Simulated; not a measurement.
W(C6H5CF3)(CO)3 (C₁₀H₅F₃O₃W), relaxed as a singlet with RKS PBE-D4/def2-SVP, starting from the GFN2-xTB geometry. Force threshold 0.03 eV/Å.

In the def2 sets W takes a core potential; there is no spin–orbit coupling.

Start:

```xyz
22

W    -0.234    0.958   -0.013
C     0.147   -1.343   -0.212
C    -0.471   -2.213   -1.262
F    -0.137   -1.826   -2.501
F    -1.809   -2.213   -1.196
F    -0.085   -3.503   -1.151
C    -0.518   -1.144    1.016
C     0.062   -0.329    2.003
C     1.269    0.337    1.725
C     1.961    0.112    0.517
C     1.382   -0.704   -0.466
H    -1.436   -1.686    1.221
H    -0.409   -0.232    2.973
H     1.728    0.951    2.493
H     2.939    0.547    0.356
H     1.910   -0.911   -1.391
C    -0.244    2.866    0.451
O    -0.225    3.970    0.749
C    -2.163    1.260   -0.218
O    -3.292    1.399   -0.326
C    -0.206    1.662   -1.846
O    -0.167    2.042   -2.922
```

```json
{"step": "1", "energy (eV)": "-26528.5271", "largest force component (eV/Å)": "2.138", "SCF passes": "28"}
{"step": "2", "energy (eV)": "-26528.8377", "largest force component (eV/Å)": "0.569", "SCF passes": "31"}
{"step": "3", "energy (eV)": "-26528.8635", "largest force component (eV/Å)": "0.153", "SCF passes": "24"}
{"step": "4", "energy (eV)": "-26528.8675", "largest force component (eV/Å)": "0.084", "SCF passes": "25"}
{"step": "5", "energy (eV)": "-26528.8690", "largest force component (eV/Å)": "0.027", "SCF passes": "24"}
```

Force components are those of the run's own axes.

End:

```xyz
22

W    -0.225    0.970    0.001
C     0.113   -1.347   -0.257
C    -0.474   -2.281   -1.287
F    -0.124   -1.917   -2.541
F    -1.823   -2.315   -1.215
F    -0.030   -3.550   -1.100
C    -0.561   -1.123    0.989
C     0.033   -0.312    2.003
C     1.262    0.362    1.724
C     1.961    0.137    0.496
C     1.357   -0.677   -0.507
H    -1.536   -1.598    1.163
H    -0.486   -0.152    2.956
H     1.692    1.039    2.475
H     2.916    0.640    0.298
H     1.850   -0.811   -1.480
C    -0.145    2.880    0.573
O    -0.069    3.987    0.940
C    -2.201    1.200   -0.145
O    -3.363    1.282   -0.212
C    -0.120    1.625   -1.880
O    -0.027    1.962   -2.993
```

By distances, no bond broke or formed. The bond that changes most is W1–C17, from 1.96 to 2.00 Å (atoms count from 1).

No frequencies were taken in this run, so the end may be a saddle point.

Run time 17 s (2 threads of AMD EPYC 7R13 on a shared host and a share (18 GiB) of an NVIDIA H100 80GB HBM3), peak host memory 0.97 GiB.
